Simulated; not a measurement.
`C[B](F)[SnH3]` + `CCN` → `CC[NH][SnH3]` + `CBF`  (cleavage of the Sn–B bond)

Computed with an electronic-structure code on PBE0-D4/def2-TZVP structures; ΔE is electronic, products minus reactants. CCSD(T)/CBS is the MP2 limit (def2-TZVPP, def2-QZVPP) plus CCSD(T) − MP2 in def2-TZVPP, frozen cores. This one scheme is used for every species. Functionals use def2-TZVPP. B3LYP here is the variant with VWN-RPA as its local correlation; programs differ in this. Elements past krypton have def2 core potentials. For Sn outer-core shells are correlated without core-valence functions, which leaves a few kJ/mol of doubt a bond. One conformer a species, not always the lowest.

```json
{"level": "B3LYP-D4", "ΔE (kcal/mol)": "-0.6"}
{"level": "PBE", "ΔE (kcal/mol)": "2.3"}
{"level": "CCSD/def2-TZVPP", "ΔE (kcal/mol)": "-1.0"}
{"level": "HF/CBS(def2)", "ΔE (kcal/mol)": "-3.1"}
```

What does CCSD(T)/CBS give? (Estimate.)

The calculation gave: -1.3 kcal/mol. The listed levels differ from it by 0.7, 3.6, 0.3, -1.8 kcal/mol.

Largest T1 diagnostic among the species: 0.014.

CCSD(T)/CBS has its own doubt, a few kJ/mol and more with outer-core shells, so smaller differences from it don't rank the levels.

Wall-clock times of runs on species here (7 to 13 atoms): PBE0-D4/def2-TZVPP single point (4 runs), 1.2 to 3.5 s each; CCSD(T)/def2-TZVPP single point (4 runs), 12 s to 5.7 min each. They ran on 2 to 4 threads of AMD EPYC 7R13 or Arm Neoverse V2 (where recorded). Some hosts were shared, and the program was a development build.
